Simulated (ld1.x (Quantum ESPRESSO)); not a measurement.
## Pseudopotential generation for Ac: TM, LDA (PZ), scalar-relativistic.

ld1.x (Quantum ESPRESSO) 7.5 was run on this input:

```
&input
   title='Ac', zed=89., rel=1, dft='PZ', iswitch=3,
   config='[Rn] 5f-2 6d2 7s1 7p0',
   nld=4, rlderiv=4.95, eminld=-5.0, emaxld=5.0, deld=0.02
 /
 &inputp
   pseudotype=2, tm=.true., lloc=2,
   nlcc=.false.,
   file_pseudopw='Ac.UPF', file_wfcaegen='ae.wfc', file_wfcncgen='nc.wfc', file_beta='beta', file_chi='chi'
 /
4
6S  1  0   2.00   0.00  2.35  2.35  0.0
6P  2  1   6.00   0.00  2.85  2.85  0.0
5F  4  3  -2.00   0.25  4.55  4.55  0.0
6D  3  2   2.00   0.00  4.20  4.20  0.0
 &test
   configts(1)='6s2 6p6 6d2 7s1 7p0'
 /
```

Command:

```bash
ld1.x < Ac.in > Ac.out
```

Resulting log (shortened: banner, matrices, multipoles, cross overlaps and the repeated all-electron block are left out):

```
Program LD1 v.7.5
     --------------------------- All-electron run ----------------------------

     Ac
     scalar relativistic calculation

     atomic number is 89.00
     dft =PZ   lsd =0 sic =0 latt =0  beta=0.20 tr2=1.0E-14
     Exchange-correlation= PZ
                           (   1   1   0   0   0   0   0)
     mesh =1289 r(mesh) = 100.62127 a.u. xmin = -7.00 dx = 0.01250
     1 Ry =  13.60569312 eV, c = 137.03599908

     n l     nl                  e(Ry)          e(Ha)          e(eV)
     1 0     1S 1( 2.00)     -7867.5327     -3933.7664   -107043.2362
     2 0     2S 1( 2.00)     -1452.4471      -726.2236    -19761.5501
     2 1     2P 1( 6.00)     -1219.5833      -609.7916    -16593.2759
     3 0     3S 1( 2.00)      -362.1228      -181.0614     -4926.9314
     3 1     3P 1( 6.00)      -296.9501      -148.4750     -4040.2113
     4 0     4S 1( 2.00)       -89.8686       -44.9343     -1222.7244
     4 1     4P 1( 6.00)       -68.5584       -34.2792      -932.7848
     3 2     3D 1(10.00)      -237.5727      -118.7864     -3232.3416
     5 0     5S 1( 2.00)       -19.2615        -9.6308      -262.0667
     5 1     5P 1( 6.00)       -12.8107        -6.4054      -174.2986
     4 2     4D 1(10.00)       -46.1714       -23.0857      -628.1935
     6 0     6S 1( 2.00)        -2.9419        -1.4710       -40.0267
     5 2     5D 1(10.00)        -5.8334        -2.9167       -79.3673
     4 3     4F 1(14.00)       -22.0685       -11.0343      -300.2573
     6 1     6P 1( 6.00)        -1.4352        -0.7176       -19.5275
     6 2     6D 1( 2.00)        -0.1453        -0.0726        -1.9765
     7 0     7S 1( 1.00)        -0.2804        -0.1402        -3.8155
     7 1     7P 1( 0.00)        -0.0842        -0.0421        -1.1450

     final scf error:  8.7E-15 reached in  24 iterations

     Etot =  -51381.511454 Ry,  -25690.755727 Ha, -699081.077038 eV

     Ekin =   59686.215686 Ry,   29843.107843 Ha,  812072.334290 eV
     Encl = -129479.100198 Ry,  -64739.550099 Ha,-1761652.903132 eV
     Eh   =   19275.130146 Ry,    9637.565073 Ha,  262251.505675 eV
     Exc  =    -863.757088 Ry,    -431.878544 Ha,  -11752.013871 eV

     normalization and overlap integrals

     s(1S/1S) =  1.000000  <r> =   0.0143  <r2> =    0.0003  r(max) =   0.0086
     s(2S/2S) =  1.000000  <r> =   0.0602  <r2> =    0.0043  r(max) =   0.0510
     s(2P/2P) =  1.000000  <r> =   0.0556  <r2> =    0.0038  r(max) =   0.0428
     s(3S/3S) =  1.000000  <r> =   0.1553  <r2> =    0.0276  r(max) =   0.1439
     s(3P/3P) =  1.000000  <r> =   0.1588  <r2> =    0.0293  r(max) =   0.1457
     s(4S/4S) =  1.000000  <r> =   0.3378  <r2> =    0.1288  r(max) =   0.3203
     s(4P/4P) =  1.000000  <r> =   0.3628  <r2> =    0.1494  r(max) =   0.3409
     s(3D/3D) =  1.000000  <r> =   0.1443  <r2> =    0.0243  r(max) =   0.1193
     s(5S/5S) =  1.000000  <r> =   0.7135  <r2> =    0.5691  r(max) =   0.6696
     s(5P/5P) =  1.000000  <r> =   0.8045  <r2> =    0.7267  r(max) =   0.7493
     s(4D/4D) =  1.000000  <r> =   0.3775  <r2> =    0.1641  r(max) =   0.3452
     s(6S/6S) =  1.000000  <r> =   1.5984  <r2> =    2.8557  r(max) =   1.4533
     s(5D/5D) =  1.000000  <r> =   0.9611  <r2> =    1.0506  r(max) =   0.8597
     s(4F/4F) =  1.000000  <r> =   0.3788  <r2> =    0.1688  r(max) =   0.3009
     s(6P/6P) =  1.000000  <r> =   1.9833  <r2> =    4.4361  r(max) =   1.7531
     s(6D/6D) =  1.000000  <r> =   3.6936  <r2> =   16.4203  r(max) =   2.7152
     s(7S/7S) =  1.000000  <r> =   4.3940  <r2> =   21.8276  r(max) =   3.7579
     s(7P/7P) =  1.000000  <r> =   6.4646  <r2> =   47.7635  r(max) =   5.3998

     ------------------------ End of All-electron run ------------------------

     --------------------- Generating NC pseudopotential ---------------------

      Generating local pot.: lloc=2, matching radius rcloc =   4.2000

      Wfc   6S  rcut= 2.366  Using Troullier-Martins method

      Wfc   6P  rcut= 2.819  Using Troullier-Martins method

      Wfc   5F  rcut= 4.533  Using Troullier-Martins method

     ------------------- End of pseudopotential generation -------------------

     Computing logarithmic derivative in   4.97852

       Warning: n=1, l=0 expected 0 nodes, found 1
       Setting wfc to zero for this iteration
       (This warning will only be printed once per wavefunction)

       Warning: n=2, l=1 expected 0 nodes, found 1
       Setting wfc to zero for this iteration
       (This warning will only be printed once per wavefunction)

     Computing logarithmic derivative in   4.97852
     Computing the partial wave expansion
     R is outside the sphere for l=    0 j= 0.00
     R is outside the sphere for l=    1 j= 0.00
       no projector for channel:   2
     R is outside the sphere for l=    3 j= 0.00

     ---------------------- Testing the pseudopotential ----------------------

     Ac
     scalar relativistic calculation

     atomic number is 89.00   valence charge is 11.00
     dft =PZ   lsd =0 sic =0 latt =0  beta=0.20 tr2=1.0E-14
     mesh =1289 r(mesh) = 100.62127 xmin = -7.00 dx = 0.01250

     n l     nl             e AE (Ry)        e PS (Ry)    De AE-PS (Ry)
     1 0     6S   1( 2.00)       -2.94190       -2.94190       -0.00000
     2 1     6P   1( 6.00)       -1.43524       -1.43524        0.00000
     3 2     6D   1( 2.00)       -0.14527       -0.14527        0.00000
     2 0     7S   1( 1.00)       -0.28044       -0.33435        0.05391  !
     3 1     7P   1( 0.00)       -0.08416       -0.08666        0.00250

     eps = 5.2E-15  iter = 23

     Etot =  -51381.511454 Ry,  -25690.755727 Ha, -699081.077038 eV
     Etotps =   -60.153607 Ry,     -30.076804 Ha,    -818.431521 eV

     Ekin =      13.119936 Ry,       6.559968 Ha,     178.505820 eV
     Encl =    -108.064238 Ry,     -54.032119 Ha,   -1470.288856 eV
     Ehrt =      47.374748 Ry,      23.687374 Ha,     644.566290 eV
     Ecxc =      -7.650638 Ry,      -3.825319 Ha,    -104.092230 eV
     Epseu=      -4.933416 Ry,      -2.466708 Ha,     -67.122544 eV

     ---------------------- End of pseudopotential test ----------------------
```

Note: ghost state, extra bound levels that the all-electron valence spectrum of the same l lacks: f at -2.17 eV. A true bound ghost makes a file unfit for plane-wave use. The potential misses its own reference levels by up to 0.7 eV.

Generation and configuration tests took about 2.4 s on one core of a shared server CPU.

Transferability test of the new file with ld1.x, input:

```
&input
   title='Ac', zed=89., rel=1, dft='PZ', iswitch=2,
   config='[Rn] 5f-2 6d2 7s1 7p0'
 /
 &test
   file_pseudo='Ac.UPF', nconf=10,
   configts(1)='6s2 6p6 6d2 7s1 7p0',
   configts(2)='6s2 6p6 6d1 7s2 7p0',
   configts(3)='6s2 6p6 6d1 7s1 7p0',
   configts(4)='6s2 6p6 6d1 7s0 7p0',
   configts(5)='6s2 6p6 6d1 7s1.5 7p0',
   configts(6)='6s2 6p5 6d1 7s2 7p0',
   configts(7)='6s2 6p6 6d0 7s0 7p0',
   configts(8)='6s2 6p6 6d1.5 7s1.5 7p0',
   configts(9)='6s2 6p6 6d2 7s1 7p0', lsdts(9)=1,
   configts(10)='6s2 6p6 6d1 7s2 7p0', lsdts(10)=1
 /
```

```bash
ld1.x < Ac.test.in > Ac.test.out
```

Pseudopotential blocks of its output, shortened (energy terms left out; the distinct warnings before each block abridged to one line each):

```
     Warning: n=1, l=0 expected 0 nodes, found 1
     Warning: n=2, l=1 expected 0 nodes, found 1
     ---------------------- Testing the pseudopotential ----------------------

     n l     nl             e AE (Ry)        e PS (Ry)    De AE-PS (Ry)
     1 0     6S   1( 2.00)       -2.94190       -2.94190       -0.00000
     2 1     6P   1( 6.00)       -1.43524       -1.43524        0.00000
     3 2     6D   1( 2.00)       -0.14527       -0.14527        0.00000
     2 0     7S   1( 1.00)       -0.28044       -0.33435        0.05391  !
     3 1     7P   1( 0.00)       -0.08416       -0.08666        0.00250

     eps = 3.2E-15  iter = 24

     Etot =  -51381.511454 Ry,  -25690.755727 Ha, -699081.077039 eV
     Etotps =   -60.153608 Ry,     -30.076804 Ha,    -818.431526 eV

     ---------------------- End of pseudopotential test ----------------------

          ---------------------- Testing the pseudopotential ----------------------

     n l     nl             e AE (Ry)        e PS (Ry)    De AE-PS (Ry)
     1 0     6S   1( 2.00)       -3.00040       -2.95495       -0.04545  !
     2 1     6P   1( 6.00)       -1.48823       -1.45253       -0.03571  !
     3 2     6D   1( 1.00)       -0.17477       -0.15737       -0.01740  !
     2 0     7S   1( 2.00)       -0.30063       -0.34170        0.04107  !
     3 1     7P   1( 0.00)       -0.09202       -0.08727       -0.00475

     eps = 7.7E-15  iter = 24

     Etot =  -51381.641982 Ry,  -25690.820991 Ha, -699082.852966 eV
     Etotps =   -60.340406 Ry,     -30.170203 Ha,    -820.973045 eV
     dEtot_ae =      -0.130528 Ry
     dEtot_ps =      -0.186798 Ry,   Delta E=       0.056270 Ry

     ---------------------- End of pseudopotential test ----------------------

          ---------------------- Testing the pseudopotential ----------------------

     n l     nl             e AE (Ry)        e PS (Ry)    De AE-PS (Ry)
     1 0     6S   1( 2.00)       -3.43027       -3.42370       -0.00658  !
     2 1     6P   1( 6.00)       -1.91477       -1.91169       -0.00308
     3 2     6D   1( 1.00)       -0.56182       -0.56181       -0.00001
     2 0     7S   1( 1.00)       -0.65621       -0.73033        0.07413  !
     3 1     7P   1( 0.00)       -0.38850       -0.39243        0.00393

     eps = 2.4E-15  iter = 12

     Etot =  -51381.167268 Ry,  -25690.583634 Ha, -699076.394155 eV
     Etotps =   -59.809380 Ry,     -29.904690 Ha,    -813.748065 eV
     dEtot_ae =       0.344186 Ry
     dEtot_ps =       0.344228 Ry,   Delta E=      -0.000042 Ry

     ---------------------- End of pseudopotential test ----------------------

          ---------------------- Testing the pseudopotential ----------------------

     n l     nl             e AE (Ry)        e PS (Ry)    De AE-PS (Ry)
     1 0     6S   1( 2.00)       -3.92528       -3.98061        0.05533  !
     2 1     6P   1( 6.00)       -2.40249       -2.45026        0.04777  !
     3 2     6D   1( 1.00)       -0.99674       -1.02820        0.03146  !
     2 0     7S   1( 0.00)       -1.04042       -1.17118        0.13077  !
     3 1     7P   1( 0.00)       -0.71172       -0.74085        0.02914  !

     eps = 5.5E-15  iter =  7

     Etot =  -51380.320055 Ry,  -25690.160028 Ha, -699064.867234 eV
     Etotps =   -58.862403 Ry,     -29.431202 Ha,    -800.863796 eV
     dEtot_ae =       1.191399 Ry
     dEtot_ps =       1.291204 Ry,   Delta E=      -0.099806 Ry

     ---------------------- End of pseudopotential test ----------------------

          ---------------------- Testing the pseudopotential ----------------------

     n l     nl             e AE (Ry)        e PS (Ry)    De AE-PS (Ry)
     1 0     6S   1( 2.00)       -3.20584       -3.17746       -0.02838  !
     2 1     6P   1( 6.00)       -1.69247       -1.67119       -0.02128  !
     3 2     6D   1( 1.00)       -0.36082       -0.35066       -0.01015  !
     2 0     7S   1( 1.50)       -0.47304       -0.52855        0.05550  !
     3 1     7P   1( 0.00)       -0.23441       -0.23264       -0.00178

     eps = 3.0E-15  iter = 17

     Etot =  -51381.449134 Ry,  -25690.724567 Ha, -699080.229131 eV
     Etotps =   -60.123527 Ry,     -30.061764 Ha,    -818.022259 eV
     dEtot_ae =       0.062320 Ry
     dEtot_ps =       0.030081 Ry,   Delta E=       0.032239 Ry

     ---------------------- End of pseudopotential test ----------------------

          ---------------------- Testing the pseudopotential ----------------------

     n l     nl             e AE (Ry)        e PS (Ry)    De AE-PS (Ry)
     1 0     6S   1( 2.00)       -3.68642       -3.60750       -0.07892  !
     2 1     6P   1( 5.00)       -2.13146       -2.07158       -0.05988  !
     3 2     6D   1( 1.00)       -0.68725       -0.65521       -0.03204  !
     2 0     7S   1( 2.00)       -0.73731       -0.80873        0.07142  !
     3 1     7P   1( 0.00)       -0.43693       -0.42960       -0.00732  !

     eps = 9.4E-15  iter = 13

     Etot =  -51379.842253 Ry,  -25689.921126 Ha, -699058.366398 eV
     Etotps =   -58.586542 Ry,     -29.293271 Ha,    -797.110507 eV
     dEtot_ae =       1.669201 Ry
     dEtot_ps =       1.567066 Ry,   Delta E=       0.102135 Ry

     ---------------------- End of pseudopotential test ----------------------

          Warning: n=2, l=0 expected 1 nodes, found 2
     ---------------------- Testing the pseudopotential ----------------------

     n l     nl             e AE (Ry)        e PS (Ry)    De AE-PS (Ry)
     1 0     6S   1( 2.00)       -4.59392       -4.64999        0.05607  !
     2 1     6P   1( 6.00)       -3.04722       -3.09788        0.05066  !
     3 2     6D   1( 0.00)       -1.54969       -1.58625        0.03655  !
     2 0     7S   1( 0.00)       -1.50540       -1.68691        0.18151  !
     3 1     7P   1( 0.00)       -1.10057       -1.14355        0.04298  !

     eps = 4.2E-17  iter =  7

     Etot =  -51379.051207 Ry,  -25689.525604 Ha, -699047.603674 eV
     Etotps =   -57.559380 Ry,     -28.779690 Ha,    -783.135261 eV
     dEtot_ae =       2.460247 Ry
     dEtot_ps =       2.594228 Ry,   Delta E=      -0.133981 Ry

     ---------------------- End of pseudopotential test ----------------------

          ---------------------- Testing the pseudopotential ----------------------

     n l     nl             e AE (Ry)        e PS (Ry)    De AE-PS (Ry)
     1 0     6S   1( 2.00)       -2.96945       -2.94750       -0.02195  !
     2 1     6P   1( 6.00)       -1.46019       -1.44298       -0.01721  !
     3 2     6D   1( 1.50)       -0.15897       -0.15070       -0.00827  !
     2 0     7S   1( 1.50)       -0.28985       -0.33755        0.04770  !
     3 1     7P   1( 0.00)       -0.08761       -0.08665       -0.00096

     eps = 2.6E-15  iter = 14

     Etot =  -51381.577874 Ry,  -25690.788937 Ha, -699081.980733 eV
     Etotps =   -60.247601 Ry,     -30.123800 Ha,    -819.710370 eV
     dEtot_ae =      -0.066420 Ry
     dEtot_ps =      -0.093993 Ry,   Delta E=       0.027573 Ry

     ---------------------- End of pseudopotential test ----------------------

          ---------------------- Testing the pseudopotential ----------------------

     n l     nl             e AE (Ry)        e PS (Ry)    De AE-PS (Ry)
     1 0     6S   1( 1.00)       -2.93967       -2.94569        0.00601  !
     2 1     6P   1( 3.00)       -1.44180       -1.44477        0.00297
     3 2     6D   1( 2.00)       -0.16798       -0.16852        0.00053
     2 0     7S   1( 1.00)       -0.30505       -0.35998        0.05492  !
     3 1     7P   1( 0.00)       -0.09742       -0.09955        0.00213
     1 0     6S   2( 1.00)       -2.91836       -2.90994       -0.00842  !
     2 1     6P   2( 3.00)       -1.40196       -1.39705       -0.00490
     3 2     6D   2( 0.00)       -0.08776       -0.08709       -0.00067
     2 0     7S   2( 0.00)       -0.21694       -0.27070        0.05376  !
     3 1     7P   2( 0.00)       -0.04204       -0.04571        0.00366

     eps = 4.1E-15  iter = 16

     Etot =  -51381.566957 Ry,  -25690.783479 Ha, -699081.832196 eV
     Etotps =   -60.210794 Ry,     -30.105397 Ha,    -819.209582 eV
     dEtot_ae =      -0.055503 Ry
     dEtot_ps =      -0.057186 Ry,   Delta E=       0.001683 Ry

     ---------------------- End of pseudopotential test ----------------------

          ---------------------- Testing the pseudopotential ----------------------

     n l     nl             e AE (Ry)        e PS (Ry)    De AE-PS (Ry)
     1 0     6S   1( 1.00)       -3.00353       -2.95899       -0.04454  !
     2 1     6P   1( 3.00)       -1.49524       -1.45980       -0.03544  !
     3 2     6D   1( 1.00)       -0.18544       -0.16776       -0.01768  !
     2 0     7S   1( 1.00)       -0.31005       -0.35120        0.04115  !
     3 1     7P   1( 0.00)       -0.09665       -0.09217       -0.00448
     1 0     6S   2( 1.00)       -2.99331       -2.94668       -0.04662  !
     2 1     6P   2( 3.00)       -1.47725       -1.44096       -0.03630  !
     3 2     6D   2( 0.00)       -0.16079       -0.14334       -0.01746  !
     2 0     7S   2( 1.00)       -0.28845       -0.32874        0.04029  !
     3 1     7P   2( 0.00)       -0.08582       -0.08020       -0.00561  !

     eps = 8.5E-15  iter = 26

     Etot =  -51381.648124 Ry,  -25690.824062 Ha, -699082.936530 eV
     Etotps =   -60.346498 Ry,     -30.173249 Ha,    -821.055938 eV
     dEtot_ae =      -0.136670 Ry
     dEtot_ps =      -0.192891 Ry,   Delta E=       0.056221 Ry

     ---------------------- End of pseudopotential test ----------------------
```
